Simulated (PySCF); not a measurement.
## At: interval between two levels

At [Xe] 4f14 5d10 6s2 6p5 [2P3/2, M_J = 3/2] → At [Xe] 4f14 5d10 6s1 6p6 [2S1/2, M_J = 1/2], as a difference of total energies. Computed with PySCF 2.14 in x2c-SVPall-2c with one added diffuse shell each of s, p type (8s12p7d2f, 93 functions), with the two-component X2C-1e Hamiltonian. Correlated levels: [Kr] 4d10 4f14 frozen; the 22 highest virtual spinors dropped. "Screened" scales the spin-orbit matrix elements by Boettger's factors to mimic the two-electron term; Breit and QED terms are absent.

```
                    method  interval between two levels (cm⁻¹)
           GHF (spin-free)                              118010
          GMP2 (spin-free)                              103750
 GHF (screened spin-orbit)                              123960
GMP2 (screened spin-orbit)                              109570
```
